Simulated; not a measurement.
The gradient vanishes at this geometry of SiH6.

```xyz
7

Si    -0.3967     0.0000     0.1030
H     -0.0607     0.0000     1.5416
H      1.1344     0.0000    -0.4342
H      0.9279     1.0369    -0.3182
H     -1.2663     1.1620    -0.2869
H     -1.2663    -1.1620    -0.2869
H      0.9279    -1.0369    -0.3182
```
Charge 0, spin multiplicity 1.

**Question.** Is this stationary point a minimum or a saddle point for PBE0-D3(BJ)/def2-TZVP, restricted as run? Give the evidence from the Hessian.

**Answer.** First-order saddle, 1810i cm⁻¹. Harmonic wavenumbers (cm⁻¹): 1810i, 268, 811, 866, 900, 1065, 1070, 1273, 1300, 1557, 1939, 2050 (the lowest ones). The lowest imaginary mode moves mainly H3. Stepping along it and relaxing lowers the energy by 66.7 kcal/mol: it ends as a complex of H4Si + H2 (closest contact H3···H4 3.1 Å), SMILES [H][H].[SiH4], in a very flat minimum (lowest mode 13 cm⁻¹; its symmetry is not resolved). The finite-difference Hessian keeps the D3 coordination weights fixed. At the end point: Distances between the pieces and their soft modes are only loosely converged.
